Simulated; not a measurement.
The gradient vanishes at this geometry of CoH3.

```xyz
4

Co    -0.0001     0.0000    -0.0014
H      1.5974    -0.0317     0.0086
H     -0.7711     1.3996     0.0071
H     -0.8261    -1.3678    -0.0143
```
Charge 0, spin multiplicity 5.

Minimum or saddle, according to PBE0/def2-TZVP, unrestricted as run?

First-order saddle, 199i cm⁻¹. Harmonic wavenumbers (cm⁻¹): 199i, 696, 696, 1672, 1672, 1725. The lowest imaginary mode moves mainly H3, H4, H2. Stepping along it and relaxing lowers the energy by 0.06 kcal/mol: the bonds are kept, in a shape that is slightly pyramidal, and the point group is then C3v (minimum). At this level the state lies 43.2 kcal/mol above the end found at multiplicity 3, which is a different structure: two H atoms have paired to give a dihydrogen complex, HCo(H2). At this point <S²> = 6.01.
